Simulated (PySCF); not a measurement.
## Po⁺: ionisation energy

Po⁺ [Xe] 4f14 5d10 6s2 6p3 (4S) → Po²⁺ [Xe] 4f14 5d10 6s2 6p2 (3P), as a difference of total energies. Calculation: PySCF 2.14, in x2c-TZVPPall (11s7p6d3f, 83 functions); the spin-free X2C one-electron Hamiltonian (Gaussian nucleus). Correlated levels: valence and next inner shell: [Kr] 4d10 4f14 frozen. The calculations carry no spin-orbit coupling.

```tsv
method	ionisation energy (eV)
UHF	17.520
MP2 (valence and next inner shell)	18.066
SCS-MP2 (valence and next inner shell)	17.884
CCSD (valence and next inner shell)	17.950
CCSD(T) (valence and next inner shell)	17.976
```

Task: How much does correlation contribute at CCSD(T) (valence and next inner shell)?

Result: 17.976 − (17.520) = 0.456 eV, measured against UHF.

Spin-orbit coupling is strong in these open shells (close to jj coupling). The scalar numbers leave it out and a first-order estimate fails, so it can dominate the gap to the real levels.

Errors of the correlated levels include the incompleteness of this basis and the frozen core.

For comparison: 19.3 ± 1.7 eV (semi-empirical (NIST evaluation); NIST Atomic Spectra Database, ionization energies).
